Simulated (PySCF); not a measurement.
Isomers of C5H10FNSi2, mass 159.034 u with the commonest isotopes. Computed with PBE0/pcSseg-1 in PySCF (dipole) on a GFN2-xTB geometry, gas phase. One conformer each, none proved a minimum here; rigid rotors.

Question: Order these by rotational constant C, largest first.
A. `[CH3:1][CH2:2][Si@@:3]1([F:4])[CH2:5][SiH2:6][C@H:7]1[C:8]#[N:9]` with C1–C2–Si3–F4 179°
B. `[CH:1]#[C:2][C:3]1([Si@@H:4]([F:5])[NH:6][SiH3:7])[CH2:8][CH2:9]1` with C2–C3–Si4–F5 164°, C3–Si4–N6–Si7 50°
C. `[F:1][CH2:2][C:3]1=[CH:4][Si@@H:5]([NH:6][SiH3:7])[CH:8]=[CH:9]1` with F1–C2–C3–C4 1°, C4–Si5–N6–Si7 -85°
D. `[N:1]#[C:2][C@H:3]([SiH3:4])[SiH2:5]/[CH:6]=[CH:7]\[CH2:8][F:9]` with C2–C3–Si5–C6 -54°, C3–Si5–C6–C7 -74°, C6–C7–C8–F9 6°
E. `[CH3:1][C@H:2]([SiH3:3])[SiH2:4]/[C:5]([C:6]#[N:7])=[CH:8]\[F:9]` with C1–C2–Si4–C5 -175°, C2–Si4–C5–C6 85°
F. `[CH2:1]=[N:2][C@@H:3]1[SiH2:4][CH:5]=[CH:6][SiH2:7][C@@H:8]1[F:9]` with C1–N2–C3–Si4 -108°, N2–C3–Si4–C5 -56°, C3–Si4–C5–C6 -15°, C5–C6–Si7–C8 -11°, C6–Si7–C8–F9 171°
G. `[H]/[N:1]=[CH:2]\[C@@H:3]1[SiH2:4][CH:5]=[CH:6][SiH2:7][C@@H:8]1[F:9]` with N1–C2–C3–Si4 -91°, C2–C3–Si4–C5 -173°, C3–Si4–C5–C6 16°, C5–C6–Si7–C8 11°, C6–Si7–C8–F9 72°

Answer: F (906.2 MHz), A (809.4 MHz), G (743.0 MHz), B (694.0 MHz), E (638.2 MHz), D (615.6 MHz), C (466.1 MHz).

Question: Order these by rotational constant B, smallest first.
A. `[CH3:1][CH2:2][Si@@:3]1([F:4])[CH2:5][SiH2:6][C@H:7]1[C:8]#[N:9]` with C1–C2–Si3–F4 179°
B. `[N:1]#[C:2][C@H:3]([SiH3:4])[SiH2:5]/[CH:6]=[CH:7]\[CH2:8][F:9]` with C2–C3–Si5–C6 -54°, C3–Si5–C6–C7 -74°, C6–C7–C8–F9 6°
C. `[CH2:1]=[N:2][C@@H:3]1[SiH2:4][CH:5]=[CH:6][SiH2:7][C@@H:8]1[F:9]` with C1–N2–C3–Si4 -108°, N2–C3–Si4–C5 -56°, C3–Si4–C5–C6 -15°, C5–C6–Si7–C8 -11°, C6–Si7–C8–F9 171°
D. `[F:1][CH2:2][C:3]1=[CH:4][Si@@H:5]([NH:6][SiH3:7])[CH:8]=[CH:9]1` with F1–C2–C3–C4 1°, C4–Si5–N6–Si7 -85°
E. `[CH:1]#[C:2][C:3]1([Si@@H:4]([F:5])[NH:6][SiH3:7])[CH2:8][CH2:9]1` with C2–C3–Si4–F5 164°, C3–Si4–N6–Si7 50°
F. `[H]/[N:1]=[CH:2]\[C@@H:3]1[SiH2:4][CH:5]=[CH:6][SiH2:7][C@@H:8]1[F:9]` with N1–C2–C3–Si4 -91°, C2–C3–Si4–C5 -173°, C3–Si4–C5–C6 16°, C5–C6–Si7–C8 11°, C6–Si7–C8–F9 72°
G. `[CH3:1][C@H:2]([SiH3:3])[SiH2:4]/[C:5]([C:6]#[N:7])=[CH:8]\[F:9]` with C1–C2–Si4–C5 -175°, C2–Si4–C5–C6 85°

Answer: D (549.2 MHz), B (705.1 MHz), G (782.4 MHz), F (933.2 MHz), E (996.5 MHz), A (1116 MHz), C (1174 MHz).

Question: Order these by dipole moment, largest first.
A. `[F:1][CH2:2][C:3]1=[CH:4][Si@@H:5]([NH:6][SiH3:7])[CH:8]=[CH:9]1` with F1–C2–C3–C4 1°, C4–Si5–N6–Si7 -85°
B. `[N:1]#[C:2][C@H:3]([SiH3:4])[SiH2:5]/[CH:6]=[CH:7]\[CH2:8][F:9]` with C2–C3–Si5–C6 -54°, C3–Si5–C6–C7 -74°, C6–C7–C8–F9 6°
C. `[CH3:1][C@H:2]([SiH3:3])[SiH2:4]/[C:5]([C:6]#[N:7])=[CH:8]\[F:9]` with C1–C2–Si4–C5 -175°, C2–Si4–C5–C6 85°
D. `[CH2:1]=[N:2][C@@H:3]1[SiH2:4][CH:5]=[CH:6][SiH2:7][C@@H:8]1[F:9]` with C1–N2–C3–Si4 -108°, N2–C3–Si4–C5 -56°, C3–Si4–C5–C6 -15°, C5–C6–Si7–C8 -11°, C6–Si7–C8–F9 171°
E. `[H]/[N:1]=[CH:2]\[C@@H:3]1[SiH2:4][CH:5]=[CH:6][SiH2:7][C@@H:8]1[F:9]` with N1–C2–C3–Si4 -91°, C2–C3–Si4–C5 -173°, C3–Si4–C5–C6 16°, C5–C6–Si7–C8 11°, C6–Si7–C8–F9 72°
F. `[CH:1]#[C:2][C:3]1([Si@@H:4]([F:5])[NH:6][SiH3:7])[CH2:8][CH2:9]1` with C2–C3–Si4–F5 164°, C3–Si4–N6–Si7 50°
G. `[CH3:1][CH2:2][Si@@:3]1([F:4])[CH2:5][SiH2:6][C@H:7]1[C:8]#[N:9]` with C1–C2–Si3–F4 179°

Answer: B (4.40 D), G (3.74 D), E (3.37 D), C (2.89 D), D (2.47 D), A (2.02 D), F (0.95 D).

```json
{"SMILES": "CC[Si@@]1(F)C[SiH2][C@H]1C#N", "point group": "C1", "Ia (u·Å²)": "419.46", "Ib (u·Å²)": "453.03", "Ic (u·Å²)": "624.36", "κ": "0.55", "μa (D)": "0.85", "μb (D)": "3.11", "μc (D)": "1.89"}
{"SMILES": "N#C[C@H]([SiH3])[SiH2]/C=C\\CF", "point group": "C1", "Ia (u·Å²)": "302.80", "Ib (u·Å²)": "716.74", "Ic (u·Å²)": "820.89", "κ": "-0.83", "μa (D)": "3.43", "μb (D)": "2.75", "μc (D)": "0.25"}
{"SMILES": "[H]/N=C\\[C@@H]1[SiH2]C=C[SiH2][C@@H]1F", "point group": "C1", "Ia (u·Å²)": "293.04", "Ib (u·Å²)": "541.56", "Ic (u·Å²)": "680.15", "κ": "-0.61", "μa (D)": "2.80", "μb (D)": "0.65", "μc (D)": "1.75"}
{"SMILES": "C[C@H]([SiH3])[SiH2]/C(C#N)=C\\F", "point group": "C1", "Ia (u·Å²)": "366.58", "Ib (u·Å²)": "645.91", "Ic (u·Å²)": "791.86", "κ": "-0.61", "μa (D)": "2.07", "μb (D)": "1.73", "μc (D)": "1.02"}
{"SMILES": "FCC1=C[Si@@H](N[SiH3])C=C1", "point group": "C1", "Ia (u·Å²)": "219.59", "Ib (u·Å²)": "920.26", "Ic (u·Å²)": "1084.32", "κ": "-0.91", "μa (D)": "0.07", "μb (D)": "1.62", "μc (D)": "1.21"}
{"SMILES": "C=N[C@@H]1[SiH2]C=C[SiH2][C@@H]1F", "point group": "C1", "Ia (u·Å²)": "371.06", "Ib (u·Å²)": "430.50", "Ic (u·Å²)": "557.72", "κ": "0.17", "μa (D)": "1.82", "μb (D)": "1.63", "μc (D)": "0.32"}
{"SMILES": "C#CC1([Si@@H](F)N[SiH3])CC1", "point group": "C1", "Ia (u·Å²)": "383.49", "Ib (u·Å²)": "507.13", "Ic (u·Å²)": "728.26", "κ": "-0.03", "μa (D)": "0.49", "μb (D)": "0.66", "μc (D)": "0.48"}
```

Run times: 7 timed runs behind this (PBE0/pcSseg-1 NMR shielding; inputs of 19 atoms) took 28 s to 1.7 min of wall time each (median 76 s), on one thread of various AMD EPYC and Arm Neoverse processors. The hosts were shared, so the times are rough.
